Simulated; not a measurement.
**Nudged elastic band run: H6S2Si2**

Input:

```yaml
crystal:
  periodic: [false, false, false]
  atoms:
    - { symbol: Si, position_ang: [-0.221574, 0.063877, -0.738293] }
    - { symbol: S, position_ang: [1.19055, 1.62799, -1.265849] }
    - { symbol: S, position_ang: [0.521358, -1.917003, -1.223694] }
    - { symbol: H, position_ang: [0.7897, -1.673699, -2.515109] }
    - { symbol: H, position_ang: [-1.405565, 0.39432, -1.566787] }
    - { symbol: Si, position_ang: [-0.697997, 0.068353, 1.58377] }
    - { symbol: H, position_ang: [2.19431, 1.205429, -0.483352] }
    - { symbol: H, position_ang: [-1.349929, 1.35629, 1.937997] }
    - { symbol: H, position_ang: [0.578219, -0.06476, 2.335725] }
    - { symbol: H, position_ang: [-1.599072, -1.060798, 1.935692] }
basis:
  gaussian: { orbitals: cc-pVDZ }
hamiltonian:
  xc: hf
neb:
  order_check: false
  images: 5
  f_tol: 0.05
  max_iterations: 60
  max_displacement: 0.02
  optimiser: lbfgs
  final_atoms:
    - { symbol: Si, position_ang: [-0.76899031, -0.87322037, -0.5639259] }
    - { symbol: S, position_ang: [1.40377043, 1.35048949, -1.4315875] }
    - { symbol: S, position_ang: [0.0589545, -2.59618495, -1.01459941] }
    - { symbol: H, position_ang: [1.62212192, 0.63289941, -2.5429844] }
    - { symbol: H, position_ang: [-1.62146108, -0.11749533, -1.5202664] }
    - { symbol: Si, position_ang: [-0.78028868, 0.05865939, 1.61957915] }
    - { symbol: H, position_ang: [2.43366037, 0.81165781, -0.76353345] }
    - { symbol: H, position_ang: [-1.1690666, 1.49329809, 1.5624926] }
    - { symbol: H, position_ang: [0.5804169, -0.07366433, 2.20025409] }
    - { symbol: H, position_ang: [-1.75911744, -0.68644021, 2.45467121] }
  initial_path:
    images:
      - { positions_ang: [[-0.221574, 0.063877, -0.738293], [1.19055, 1.62799, -1.265849], [0.521358, -1.917003, -1.223694], [0.7897, -1.673699, -2.515109], [-1.405565, 0.39432, -1.566787], [-0.697997, 0.068353, 1.58377], [2.19431, 1.205429, -0.483352], [-1.349929, 1.35629, 1.937997], [0.578219, -0.06476, 2.335725], [-1.599072, -1.060798, 1.935692]] }
      - { positions_ang: [[-0.33667662, -0.08949273, -0.71970883], [1.17462552, 1.49160648, -1.37693158], [0.53262537, -1.93274665, -1.30233545], [1.00496517, -1.28346132, -2.34517314], [-1.48741996, 0.28940396, -1.55740372], [-0.69781879, 0.06284033, 1.5866289], [2.12314507, 1.17066554, -0.51479675], [-1.1503482, 1.40125584, 1.91162586], [0.53958039, -0.20771819, 2.32442971], [-1.70267795, -0.90235426, 1.993765]] }
      - { positions_ang: [[-0.45177924, -0.24286246, -0.70112466], [1.15870103, 1.35522296, -1.48801416], [0.54389275, -1.9484903, -1.38097689], [1.22023034, -0.89322365, -2.17523728], [-1.56927491, 0.18448793, -1.54802043], [-0.69764058, 0.05732766, 1.58948781], [2.05198014, 1.13590209, -0.5462415], [-0.9507674, 1.44622168, 1.88525471], [0.50094179, -0.35067637, 2.31313442], [-1.80628389, -0.74391053, 2.05183799]] }
      - { positions_ang: [[-0.56688186, -0.39623219, -0.6825405], [1.14277655, 1.21883944, -1.59909674], [0.55516012, -1.96423395, -1.45961834], [1.4354955, -0.50298597, -2.00530142], [-1.65112987, 0.07957189, -1.53863715], [-0.69746237, 0.05181499, 1.59234671], [1.98081521, 1.10113863, -0.57768625], [-0.75118661, 1.49118751, 1.85888357], [0.46230318, -0.49363456, 2.30183913], [-1.90988984, -0.58546679, 2.10991099]] }
      - { positions_ang: [[-0.63425134, -0.55522825, -0.6430023], [1.22977451, 1.26272279, -1.54326032], [0.38975825, -2.17488428, -1.3112787], [1.49770431, -0.12435751, -2.18452908], [-1.64124028, 0.01388282, -1.53251356], [-0.72507114, 0.05409645, 1.60142419], [2.1317636, 1.00464502, -0.63963532], [-0.89047994, 1.49189104, 1.76008658], [0.50167442, -0.35364448, 2.26797745], [-1.85963237, -0.6191246, 2.22483106]] }
      - { positions_ang: [[-0.70162083, -0.71422431, -0.6034641], [1.31677247, 1.30660614, -1.48742391], [0.22435637, -2.38553461, -1.16293905], [1.55991311, 0.25427095, -2.36375674], [-1.63135068, -0.05180626, -1.52638998], [-0.75267991, 0.05637792, 1.61050167], [2.28271199, 0.90815141, -0.70158439], [-1.02977327, 1.49259456, 1.66128959], [0.54104566, -0.21365441, 2.23411577], [-1.80937491, -0.6527824, 2.33975114]] }
      - { positions_ang: [[-0.76899031, -0.87322037, -0.5639259], [1.40377043, 1.35048949, -1.4315875], [0.0589545, -2.59618495, -1.01459941], [1.62212192, 0.63289941, -2.5429844], [-1.62146108, -0.11749533, -1.5202664], [-0.78028868, 0.05865939, 1.61957915], [2.43366037, 0.81165781, -0.76353345], [-1.1690666, 1.49329809, 1.5624926], [0.5804169, -0.07366433, 2.20025409], [-1.75911744, -0.68644021, 2.45467121]] }
```

Command:

```bash
$ dft run input.yaml --threads 2 --pin off --max-ram 3072MiB --backend cpu --events-out ev --progress --plain --runs-dir out
```

Output, in part (warnings, iteration lines, the closing report on the highest movable image, with atoms numbered from 0):

```
NEB end point (image 0): max|allowed force component| = 1.840e-2 eV/Å (the criterion of neb.relax_end_points is 1.000e-2)
NEB end point (image 6): max|allowed force component| = 2.750e-2 eV/Å (the criterion of neb.relax_end_points is 1.000e-2)
NEB iter   1: max|band force component| = 2.988e0 eV/Å  barrier→ = 2.4562 eV  barrier← = 1.0190 eV  Δτ_max = 0.0200 Å  (239 SCF iters)
NEB iter   2: max|band force component| = 2.754e0 eV/Å  barrier→ = 2.4149 eV  barrier← = 0.9778 eV  Δτ_max = 0.0200 Å  (169 SCF iters)
NEB iter   3: max|band force component| = 2.341e0 eV/Å  barrier→ = 2.3717 eV  barrier← = 0.9346 eV  Δτ_max = 0.0200 Å  (162 SCF iters)
NEB iter   4: max|band force component| = 1.932e0 eV/Å  barrier→ = 2.3188 eV  barrier← = 0.8817 eV  Δτ_max = 0.0200 Å  (159 SCF iters)
NEB iter   5: max|band force component| = 1.364e0 eV/Å  barrier→ = 2.2559 eV  barrier← = 0.8188 eV  Δτ_max = 0.0200 Å  (168 SCF iters)
NEB iter   6: max|band force component| = 8.875e-1 eV/Å  barrier→ = 2.2054 eV  barrier← = 0.7683 eV  Δτ_max = 0.0200 Å  (167 SCF iters)
NEB iter   7: max|band force component| = 1.382e0 eV/Å  barrier→ = 2.1713 eV  barrier← = 0.7342 eV  CI = image 3  Δτ_max = 0.0199 Å  (169 SCF iters)
NEB iter   8: max|band force component| = 1.171e0 eV/Å  barrier→ = 2.2009 eV  barrier← = 0.7638 eV  CI = image 3  Δτ_max = 0.0200 Å  (156 SCF iters)
NEB iter   9: max|band force component| = 9.003e-1 eV/Å  barrier→ = 2.2179 eV  barrier← = 0.7808 eV  CI = image 3  Δτ_max = 0.0200 Å  (142 SCF iters)
NEB iter  10: max|band force component| = 5.949e-1 eV/Å  barrier→ = 2.2217 eV  barrier← = 0.7846 eV  CI = image 3  Δτ_max = 0.0200 Å  (145 SCF iters)
NEB iter  11: max|band force component| = 3.387e-1 eV/Å  barrier→ = 2.2177 eV  barrier← = 0.7806 eV  CI = image 3  Δτ_max = 0.0200 Å  (147 SCF iters)
NEB iter  12: max|band force component| = 2.380e-1 eV/Å  barrier→ = 2.2109 eV  barrier← = 0.7738 eV  CI = image 3  Δτ_max = 0.0200 Å  (161 SCF iters)
NEB iter  13: max|band force component| = 2.185e-1 eV/Å  barrier→ = 2.2058 eV  barrier← = 0.7686 eV  CI = image 3  Δτ_max = 0.0200 Å  (162 SCF iters)
NEB iter  14: max|band force component| = 3.154e-1 eV/Å  barrier→ = 2.2031 eV  barrier← = 0.7660 eV  CI = image 3  Δτ_max = 0.0047 Å  (157 SCF iters)
NEB iter  15: max|band force component| = 2.713e-1 eV/Å  barrier→ = 2.2041 eV  barrier← = 0.7670 eV  CI = image 3  Δτ_max = 0.0200 Å  (132 SCF iters)
NEB iter  16: max|band force component| = 1.286e-1 eV/Å  barrier→ = 2.2058 eV  barrier← = 0.7687 eV  CI = image 3  Δτ_max = 0.0200 Å  (148 SCF iters)
NEB iter  17: max|band force component| = 2.416e-1 eV/Å  barrier→ = 2.2033 eV  barrier← = 0.7662 eV  CI = image 3  Δτ_max = 0.0044 Å  (163 SCF iters)
NEB iter  18: max|band force component| = 1.200e-1 eV/Å  barrier→ = 2.2037 eV  barrier← = 0.7666 eV  CI = image 3  Δτ_max = 0.0061 Å  (132 SCF iters)
NEB iter  19: max|band force component| = 1.559e-1 eV/Å  barrier→ = 2.2044 eV  barrier← = 0.7672 eV  CI = image 3  Δτ_max = 0.0027 Å  (133 SCF iters)
NEB iter  20: max|band force component| = 9.669e-2 eV/Å  barrier→ = 2.2043 eV  barrier← = 0.7672 eV  CI = image 3  Δτ_max = 0.0057 Å  (128 SCF iters)
NEB iter  21: max|band force component| = 1.484e-1 eV/Å  barrier→ = 2.2041 eV  barrier← = 0.7670 eV  CI = image 3  Δτ_max = 0.0026 Å  (134 SCF iters)
NEB iter  22: max|band force component| = 8.660e-2 eV/Å  barrier→ = 2.2040 eV  barrier← = 0.7669 eV  CI = image 3  Δτ_max = 0.0046 Å  (128 SCF iters)
NEB iter  23: max|band force component| = 1.189e-1 eV/Å  barrier→ = 2.2039 eV  barrier← = 0.7667 eV  CI = image 3  Δτ_max = 0.0021 Å  (132 SCF iters)
NEB iter  24: max|band force component| = 7.773e-2 eV/Å  barrier→ = 2.2038 eV  barrier← = 0.7667 eV  CI = image 3  Δτ_max = 0.0044 Å  (123 SCF iters)
NEB iter  25: max|band force component| = 1.265e-1 eV/Å  barrier→ = 2.2036 eV  barrier← = 0.7665 eV  CI = image 3  Δτ_max = 0.0022 Å  (129 SCF iters)
NEB iter  26: max|band force component| = 7.042e-2 eV/Å  barrier→ = 2.2036 eV  barrier← = 0.7665 eV  CI = image 3  Δτ_max = 0.0038 Å  (121 SCF iters)
NEB iter  27: max|band force component| = 1.054e-1 eV/Å  barrier→ = 2.2034 eV  barrier← = 0.7663 eV  CI = image 3  Δτ_max = 0.0019 Å  (129 SCF iters)
NEB iter  28: max|band force component| = 6.553e-2 eV/Å  barrier→ = 2.2034 eV  barrier← = 0.7663 eV  CI = image 3  Δτ_max = 0.0034 Å  (121 SCF iters)
NEB iter  29: max|band force component| = 1.098e-1 eV/Å  barrier→ = 2.2033 eV  barrier← = 0.7661 eV  CI = image 3  Δτ_max = 0.0019 Å  (129 SCF iters)
NEB iter  30: max|band force component| = 6.085e-2 eV/Å  barrier→ = 2.2032 eV  barrier← = 0.7661 eV  CI = image 3  Δτ_max = 0.0032 Å  (118 SCF iters)
NEB iter  31: max|band force component| = 9.625e-2 eV/Å  barrier→ = 2.2031 eV  barrier← = 0.7660 eV  CI = image 3  Δτ_max = 0.0017 Å  (129 SCF iters)
NEB iter  32: max|band force component| = 5.698e-2 eV/Å  barrier→ = 2.2031 eV  barrier← = 0.7659 eV  CI = image 3  Δτ_max = 0.0028 Å  (118 SCF iters)
NEB iter  33: max|band force component| = 9.726e-2 eV/Å  barrier→ = 2.2030 eV  barrier← = 0.7658 eV  CI = image 3  Δτ_max = 0.0016 Å  (127 SCF iters)
NEB iter  34: max|band force component| = 5.314e-2 eV/Å  barrier→ = 2.2029 eV  barrier← = 0.7658 eV  CI = image 3  Δτ_max = 0.0027 Å  (119 SCF iters)
NEB iter  35: max|band force component| = 8.929e-2 eV/Å  barrier→ = 2.2028 eV  barrier← = 0.7657 eV  CI = image 3  Δτ_max = 0.0015 Å  (125 SCF iters)
NEB iter  36: max|band force component| = 4.981e-2 eV/Å  barrier→ = 2.2028 eV  barrier← = 0.7657 eV  CI = image 3  Δτ_max = 0.0000 Å  (295 SCF iters)
Total energy: -37453.65844111 eV, -1376.3965607093 hartree
Atom 0 at    -0.485491    -0.384347    -0.735639 Å, force    -0.001827     0.002053    -0.001026 eV/Å
Atom 1 at     1.153784     1.106566    -1.604422 Å, force     0.006714    -0.008231    -0.008010 eV/Å
Atom 2 at     0.570903    -1.998186    -1.474693 Å, force    -0.017683    -0.006951    -0.000722 eV/Å
Atom 3 at     1.348618    -0.385776    -1.946328 Å, force     0.009114    -0.005840     0.007309 eV/Å
Atom 4 at    -1.666964     0.114503    -1.484228 Å, force    -0.003789     0.013893     0.010167 eV/Å
Atom 5 at    -0.697422     0.050501     1.591056 Å, force     0.005570     0.000752    -0.002483 eV/Å
Atom 6 at     1.998912     1.067854    -0.563324 Å, force    -0.003429     0.007739     0.006823 eV/Å
Atom 7 at    -0.801095     1.517766     1.817628 Å, force    -0.011964    -0.000675    -0.000673 eV/Å
Atom 8 at     0.501957    -0.477373     2.289591 Å, force     0.007590     0.013674     0.004075 eV/Å
Atom 9 at    -1.923203    -0.611509     2.110457 Å, force     0.009704    -0.016414    -0.015460 eV/Å
Dipole moment:    -0.001551     0.720078     0.355838 e Å
```

The forces met the threshold. Neighbouring images differ by up to 1.8 eV, so the band resolves the path poorly. The order of the stationary point at the top wasn't checked. The orbitals stay closed-shell, which can raise the energy where a bond breaks towards radicals; this wasn't checked here.

Final band (atoms are numbered from 1 in the order of the input):

```tsv
image	path coordinate (Å)	energy (kcal/mol)	Si1–S2 (Å)	S3–H4 (Å)	S2–H4 (Å)
0	0.00	0.0	2.17	1.34	3.55
1	0.78	1.2	2.17	1.34	3.14
2	1.56	8.2	2.20	1.35	2.51
3	2.33	50.8	2.38	1.85	1.54
4	2.99	37.6	2.71	2.65	1.35
5	3.64	33.8	3.00	3.27	1.34
6	4.30	33.1	3.23	3.90	1.34
```

Run time: 2.1 min on 2 threads of AMD EPYC 9R45 (Zen 5), with other jobs on the host, peak memory 0.25 GiB.
